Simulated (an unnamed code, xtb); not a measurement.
# Two isomers of C2H5BF−

Structure a is `C=[B-](C)F`, a singlet and structure b is `C=C[BH2-]F`, a singlet. Both are isolated ions in the gas phase, relaxed with B3LYP-D3(BJ)/def2-SVPD; the shapes shown needn't be the lowest conformers.

a (Å):

```yaml
atoms:
  - { symbol: C, position_ang: [0.2446, 0.2964, -0.5295] }
  - { symbol: C, position_ang: [-2.4359, -0.0832, -0.0808] }
  - { symbol: B, position_ang: [-0.8659, -0.3287, 0.1714] }
  - { symbol: F, position_ang: [-0.6625, -1.2820, 1.2184] }
  - { symbol: H, position_ang: [0.0892, 1.0282, -1.3331] }
  - { symbol: H, position_ang: [1.3014, 0.0895, -0.3139] }
  - { symbol: H, position_ang: [-2.9536, -1.0217, -0.3589] }
  - { symbol: H, position_ang: [-2.9400, 0.2887, 0.8323] }
  - { symbol: H, position_ang: [-2.6133, 0.6498, -0.8852] }
```

b (Å):

```xyz
9

C    -1.0223    0.5704    1.9446
C    -1.6831   -0.2905    1.1497
B    -1.5088   -0.5172   -0.4402
F    -2.8357   -0.6403   -1.0718
H    -1.1676    0.6190    3.0321
H    -0.2878    1.2694    1.5256
H    -2.4098   -0.9455    1.6636
H    -0.8815    0.4262   -0.9607
H    -0.8828   -1.5862   -0.6234
```

Energies in hartree; the thermal terms are from B3LYP-D3(BJ)/def2-SVPD harmonic frequencies (ideal gas, rigid rotor, one conformer each, 298.15 K, 1 atm) and include the zero-point energy:

|  | a | b |
| --- | --- | --- |
| E, CCSD(T)/def2-SVPD | −203.321142 | −203.307052 |
| E, MP2/def2-SVPD | −203.264280 | −203.246831 |
| E, MP2/def2-TZVPPD | −203.620203 | −203.600526 |
| zero-point energy | 0.065813 | 0.063760 |
| H(298 K) − E | 0.071903 | 0.069708 |
| G(298 K) − E | 0.038590 | 0.036343 |

**Question.** Correct the CCSD(T) difference for the basis set by the MP2 change, then work out ΔE, ΔE₀, ΔH and ΔG for a → b in kcal/mol (1 Eh = 627.51 kcal/mol) and the equilibrium ratio [b]/[a].

**Answer.** 1. Differences b − a: CCSD(T) +0.014090, MP2 in the small set +0.017449, MP2 in the large set +0.019677 Eh.
2. ΔE = +0.014090 + (+0.019677 − (+0.017449)) = +0.016318 Eh = +10.24 kcal/mol.
3. ΔE₀ = ΔE + ΔZPE = +0.016318 + (−0.002053) Eh = +8.95 kcal/mol.
4. ΔH = ΔE + (−0.002195) Eh = +8.86 kcal/mol.
5. ΔG = ΔE + (−0.002247) Eh = +8.83 kcal/mol, so ΔS = (ΔH − ΔG)/T = +0.5 J/(mol K).
6. kT = 0.9442 mEh, so K = [b]/[a] = exp(−ΔG/kT) = exp(−14.90) ≈ 3.4 × 10^−7.

Structure a is favoured at this temperature. An error of 1 kcal/mol in ΔG would change K by a factor of 5.4. GFN2-xTB gave ΔE the other sign. Mirror images and further conformers aren't counted.

As drawn, b has 1 C=C, 2 B–H in place of 1 C=B, 2 C–H.

Other levels gave ΔE = −13.8 (GFN2-xTB); +1.4 (HF/STO-3G, GFN2-xTB geometries); +12.0 (r2SCAN-D4/def2-SVPD, GFN2-xTB geometries); +8.8 (B3LYP-D3(BJ)/def2-SVPD); +8.5 (HF/def2-SVPD); +10.9 (MP2/def2-SVPD); +8.8 (CCSD(T)/def2-SVPD) kcal/mol. The correlated steps freeze 4 core orbitals. Programs: unnamed code, xtb 6.7.1.

Wall-clock times with 9 atoms in the input: unnamed code (12 runs), 0.08 to 58 s each. They ran on 2 threads of Arm Neoverse V2. The hosts were shared with other jobs. The unnamed code was a development build.
